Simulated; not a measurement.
# Molecular dynamics of Li$_{20}$HC

input.yaml

```yaml
crystal:
  lattice:
    - [6.98, 0.0, 0.0]
    - [0.0, 6.98, 0.0]
    - [0.0, 0.0, 17.98]
  atoms:
    - { symbol: Li, position: [0.0, 0.0, 0.0556174] }
    - { symbol: Li, position: [0.5, 0.0, 0.0556174] }
    - { symbol: Li, position: [0.0, 0.5, 0.0556174] }
    - { symbol: Li, position: [0.5, 0.5, 0.0556174] }
    - { symbol: Li, position: [0.24983407, 0.24984169, 0.15409677] }
    - { symbol: Li, position: [0.74990635, 0.2519651, 0.15191242] }
    - { symbol: Li, position: [0.25209551, 0.74990094, 0.15204163] }
    - { symbol: Li, position: [0.74933103, 0.74926802, 0.15085393] }
    - { symbol: Li, position: [-0.00299767, -0.00391831, 0.23890059] }
    - { symbol: Li, position: [0.50166578, -0.00278264, 0.23947751] }
    - { symbol: Li, position: [-0.00213466, 0.50258165, 0.23939795] }
    - { symbol: Li, position: [0.5004284, 0.50106445, 0.23982273] }
    - { symbol: Li, position: [0.24689028, 0.24708321, 0.33403732] }
    - { symbol: Li, position: [0.75144806, 0.24876421, 0.33035928] }
    - { symbol: Li, position: [0.24857631, 0.75156581, 0.32984954] }
    - { symbol: Li, position: [0.74874714, 0.74890828, 0.3391895] }
    - { symbol: Li, position: [0.036907, 0.03692524, 0.43299347] }
    - { symbol: Li, position: [0.45808091, 0.03758488, 0.43309843] }
    - { symbol: Li, position: [0.03761621, 0.45826202, 0.43303743] }
    - { symbol: Li, position: [0.45756825, 0.45776911, 0.43296147] }
    - { symbol: C, position: [0.24698776, 0.24713199, 0.44024427] }
    - { symbol: H, position: [0.24164487, 0.24197724, 0.50318676] }
basis:
  ecutwfc: 420.0
kpoints:
  mp_grid: { grid: [3, 3, 1] }
hamiltonian:
  xc: pbesol
scf:
  occupations: { method: fermi_dirac, width: 0.05 }
  lower_state_search: "off"
md:
  timestep: 0.75
  n_steps: 200
  ensemble: nve
  temperature: 2400.0
  initial_velocities: maxwell_boltzmann
  seed: 683719
  constraints: [{ sites: [0, 1, 2, 3] }]
```

Command:

```bash
$ dft run input.yaml --threads 2 --pin off --max-ram 5120MiB --backend cpu --events-out ev --progress --plain --runs-dir out
```

It starts from a relaxed structure.

Output, in part (step lines):

```
md step     0: t =     0.00 fs  T =  2400.0 K  F+E_penalty+E_count = -4318.76420796 eV  E_kin = 5.584032 eV  conserved = -4313.18017600 eV  (10 SCF iters)
md step     1: t =     0.75 fs  T =  2396.7 K  F+E_penalty+E_count = -4318.75649868 eV  E_kin = 5.576423 eV  conserved = -4313.18007614 eV  (8 SCF iters)
md step     2: t =     1.50 fs  T =  2385.8 K  F+E_penalty+E_count = -4318.73088157 eV  E_kin = 5.551061 eV  conserved = -4313.17982044 eV  (8 SCF iters)
md step     3: t =     2.25 fs  T =  2368.9 K  F+E_penalty+E_count = -4318.69133570 eV  E_kin = 5.511783 eV  conserved = -4313.17955228 eV  (8 SCF iters)
md step     4: t =     3.00 fs  T =  2347.9 K  F+E_penalty+E_count = -4318.64211023 eV  E_kin = 5.462733 eV  conserved = -4313.17937730 eV  (8 SCF iters)
md step     5: t =     3.75 fs  T =  2323.8 K  F+E_penalty+E_count = -4318.58601294 eV  E_kin = 5.406666 eV  conserved = -4313.17934730 eV  (3 SCF iters)
md step     6: t =     4.50 fs  T =  2296.9 K  F+E_penalty+E_count = -4318.52354488 eV  E_kin = 5.344079 eV  conserved = -4313.17946563 eV  (3 SCF iters)
md step     7: t =     5.25 fs  T =  2266.4 K  F+E_penalty+E_count = -4318.45284178 eV  E_kin = 5.273153 eV  conserved = -4313.17968923 eV  (3 SCF iters)
[... lines left out ...]
md step   200: t =   150.00 fs  T =  1043.9 K  F+E_penalty+E_count = -4315.60832707 eV  E_kin = 2.428860 eV  conserved = -4313.17946722 eV  (7 SCF iters)
```

The steps, from the saved trajectory:

```json
{"time (fs)": "0", "T (K)": "2400", "potential energy less start (eV)": "0.000", "conserved less start (meV/atom)": "0.00"}
{"time (fs)": "4.5", "T (K)": "2297", "potential energy less start (eV)": "0.241", "conserved less start (meV/atom)": "0.03"}
{"time (fs)": "9", "T (K)": "2025", "potential energy less start (eV)": "0.874", "conserved less start (meV/atom)": "0.05"}
{"time (fs)": "13.5", "T (K)": "1635", "potential energy less start (eV)": "1.782", "conserved less start (meV/atom)": "0.04"}
{"time (fs)": "18", "T (K)": "1210", "potential energy less start (eV)": "2.770", "conserved less start (meV/atom)": "0.06"}
{"time (fs)": "22.5", "T (K)": "866", "potential energy less start (eV)": "3.572", "conserved less start (meV/atom)": "0.10"}
{"time (fs)": "27", "T (K)": "694", "potential energy less start (eV)": "3.971", "conserved less start (meV/atom)": "0.09"}
{"time (fs)": "31.5", "T (K)": "700", "potential energy less start (eV)": "3.956", "conserved less start (meV/atom)": "0.05"}
{"time (fs)": "36", "T (K)": "797", "potential energy less start (eV)": "3.732", "conserved less start (meV/atom)": "0.05"}
{"time (fs)": "40.5", "T (K)": "910", "potential energy less start (eV)": "3.468", "conserved less start (meV/atom)": "0.07"}
{"time (fs)": "45", "T (K)": "1021", "potential energy less start (eV)": "3.208", "conserved less start (meV/atom)": "0.04"}
{"time (fs)": "49.5", "T (K)": "1089", "potential energy less start (eV)": "3.051", "conserved less start (meV/atom)": "0.03"}
{"time (fs)": "54", "T (K)": "1110", "potential energy less start (eV)": "3.002", "conserved less start (meV/atom)": "0.05"}
{"time (fs)": "58.5", "T (K)": "1110", "potential energy less start (eV)": "3.003", "conserved less start (meV/atom)": "0.08"}
{"time (fs)": "63", "T (K)": "1116", "potential energy less start (eV)": "2.989", "conserved less start (meV/atom)": "0.06"}
{"time (fs)": "67.5", "T (K)": "1129", "potential energy less start (eV)": "2.957", "conserved less start (meV/atom)": "0.04"}
{"time (fs)": "72", "T (K)": "1144", "potential energy less start (eV)": "2.923", "conserved less start (meV/atom)": "0.06"}
{"time (fs)": "76.5", "T (K)": "1168", "potential energy less start (eV)": "2.868", "conserved less start (meV/atom)": "0.07"}
{"time (fs)": "81", "T (K)": "1213", "potential energy less start (eV)": "2.764", "conserved less start (meV/atom)": "0.04"}
{"time (fs)": "85.5", "T (K)": "1237", "potential energy less start (eV)": "2.707", "conserved less start (meV/atom)": "0.02"}
{"time (fs)": "90", "T (K)": "1188", "potential energy less start (eV)": "2.821", "conserved less start (meV/atom)": "0.06"}
{"time (fs)": "94.5", "T (K)": "1132", "potential energy less start (eV)": "2.952", "conserved less start (meV/atom)": "0.06"}
{"time (fs)": "99", "T (K)": "1115", "potential energy less start (eV)": "2.990", "conserved less start (meV/atom)": "0.06"}
{"time (fs)": "103.5", "T (K)": "1176", "potential energy less start (eV)": "2.850", "conserved less start (meV/atom)": "0.08"}
{"time (fs)": "108", "T (K)": "1292", "potential energy less start (eV)": "2.579", "conserved less start (meV/atom)": "0.05"}
{"time (fs)": "112.5", "T (K)": "1365", "potential energy less start (eV)": "2.408", "conserved less start (meV/atom)": "0.02"}
{"time (fs)": "117", "T (K)": "1324", "potential energy less start (eV)": "2.504", "conserved less start (meV/atom)": "0.05"}
{"time (fs)": "121.5", "T (K)": "1227", "potential energy less start (eV)": "2.730", "conserved less start (meV/atom)": "0.07"}
{"time (fs)": "126", "T (K)": "1137", "potential energy less start (eV)": "2.939", "conserved less start (meV/atom)": "0.04"}
{"time (fs)": "130.5", "T (K)": "1051", "potential energy less start (eV)": "3.139", "conserved less start (meV/atom)": "0.05"}
{"time (fs)": "135", "T (K)": "945", "potential energy less start (eV)": "3.387", "conserved less start (meV/atom)": "0.06"}
{"time (fs)": "139.5", "T (K)": "839", "potential energy less start (eV)": "3.632", "conserved less start (meV/atom)": "0.07"}
{"time (fs)": "144", "T (K)": "861", "potential energy less start (eV)": "3.583", "conserved less start (meV/atom)": "0.08"}
{"time (fs)": "148.5", "T (K)": "1001", "potential energy less start (eV)": "3.256", "conserved less start (meV/atom)": "0.06"}
```

All steps were run. The conserved energy stayed within 0.11 meV per atom of its start (net change 0.032 meV per atom), so the integration is sound. Over the second half the temperature averaged 0.47 of the 2400 K drawn at the start: a run that starts near a minimum puts about half its kinetic energy into the potential. A run of 0.15 ps of so small a system gives no equilibrium averages. Limits of this set-up: coarse k mesh, thin slab, slab without dipole correction, odd electron count without spin, a typed lattice constant that wasn't relaxed here.

Mean squared displacements from the first frame to the last: Li 1.20 Å², C 0.45 Å², H 0.07 Å².

Last frame:

```xyz
22
Lattice="6.9800 0.0000 0.0000 0.0000 6.9800 0.0000 0.0000 0.0000 17.9800" Properties=species:S:1:pos:R:3
Li 0.000 0.000 1.000
Li 3.490 0.000 1.000
Li 0.000 3.490 1.000
Li 3.490 3.490 1.000
Li 1.103 1.936 3.691
Li 5.648 2.291 3.457
Li 2.088 4.835 2.732
Li 5.296 4.987 2.309
Li -0.360 -0.534 3.944
Li 3.847 0.957 3.166
Li -0.235 4.154 5.032
Li 3.690 4.023 4.769
Li 2.550 2.138 6.485
Li 6.156 2.035 6.428
Li 0.871 6.988 6.810
Li 5.171 6.146 7.822
Li -0.270 1.341 9.351
Li 3.075 0.654 8.403
Li 0.369 3.551 7.864
Li 4.157 3.432 8.538
C 1.160 1.423 8.128
H 1.455 1.684 9.171
```

The run took 14 min on 2 threads of Intel(R) Xeon(R) Platinum 8488C (Sapphire Rapids), on a shared host, peak memory 1.2 GiB.
